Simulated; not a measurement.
Reactions of CH5BFNS, SMILES `CNB(F)S`.

Program: an electronic-structure code. Geometries: PBE0-D4/def2-TZVP. ΔE: electronic, gas phase. CBS: MP2 limit from def2 TZ/QZ plus the TZ coupled-cluster correction, frozen cores. This one scheme is used for every species, atoms too. No spin–orbit coupling; open shells (•) take unrestricted orbitals. Spin–orbit coupling would lower the free atoms: a little for B, C, F, S. Bonds to Ga are less sure, by a few kJ/mol each and by 10 to 20 or more in all where they break to atoms, as the def2 sets lack core-valence functions. Scalar relativity is left out up to krypton. Each species was taken in one conformer, which may not be the lowest.

| reaction | CCSD/CBS(def2) (kJ/mol) | CCSD(T)/CBS(def2) (kJ/mol) |
| --- | --- | --- |
| `CNB(F)S` + HCl → `FB(S)Cl` + CH₃NH₂ | 39 | 38 |
| `CNB(F)S` + H₂ → `FBS` + CH₃NH₂ | 94 | 97 |
| `CNB(F)S` + `[CH3][Ga]([NH2])[OH]` → `C[O][Ga]([CH3])[NH2]` + `NB(F)S` | 28 | 28 |
| `CNB(F)S` → `[CH2]` (triplet) + `NB(F)S` | 391 | 402 |
| `CNB(F)S` + `BO` → `BOB(F)S` + CH₃NH₂ | 17 | 18 |
| `CNB(F)S` + CH₃OH → `COB(F)S` + CH₃NH₂ | -14 | -14 |
| `CNB(F)S` + H–F → `CNB(F)F` + H₂S | -85 | -80 |
| `CNB(F)S` → B• + C• + F• + 5 H• + N• + S• | 3823 | 3882 |
| `CNB(F)S` + `[SiH3]Cl` → `CNB(F)[SiH2]Cl` + H₂S | 65 | 64 |
| `CNB(F)S` + H₂ → `CNBF` + H₂S | 28 | 34 |

Largest T1 diagnostic: 0.014, for B•.

Wall-clock times of runs on species here: PBE0-D4/def2-TZVP vibrational analysis (16 runs), 0.15 s to 3.2 min each. They ran on 2 to 4 threads of various AMD EPYC, Arm Neoverse and Intel Xeon processors (where recorded), plus one NVIDIA H100 GPU for one of the runs. Some shared hosts and GPUs; development build.
